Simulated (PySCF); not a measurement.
The PySCF input:
```python
from pyscf import gto, scf
from pyscf.hessian import thermo

mol = gto.Mole()
mol.atom = '''
    C     0.00000000    0.00000000    0.51671034
    N    -0.00000000   -0.00000000   -0.67267505
    H     0.00000000    0.00000000    1.60846332
'''
mol.basis = 'cc-pvdz'
mol.charge = 1
mol.spin = 1
mol.verbose = 3
mol.nucprop = {3: {'mass': 2.0141018}}
mol.build()

mf = scf.UHF(mol)
mf.kernel()
hess = mf.Hessian().kernel()
freq = thermo.harmonic_analysis(mf.mol, hess)
thermo.dump_normal_mode(mf.mol, freq)
th = thermo.thermo(mf, freq['freq_au'], 298.15, 101325)
print('ZPE / Eh', th['ZPE'][0])
```

Problem. Predict the total energy from PySCF with HF/cc-pVDZ, frequencies.

Solution. -92.4456 Eh

Problem. What number of basis functions does HF/cc-pVDZ, frequencies give?

Solution. 33

Problem. Give the nuclear repulsion energy at the level HF/cc-pVDZ, frequencies.

Solution. 23.2186 Eh

Problem. What harmonic frequencies (imaginary ones negative) does HF/cc-pVDZ, frequencies give?

Solution. 627, 661, 1892, 2632 cm⁻¹

Problem. Give the HOMO energy at the level HF/cc-pVDZ, frequencies.

Solution. -23.32 eV

Problem. Give the Mulliken (on the basis functions themselves) charges in atom order at the level HF/cc-pVDZ, frequencies.

Solution. C1 0.52, N2 0.17, H3 0.30

These values belong to the state on which the SCF converged, which isn't shown to be the lowest.
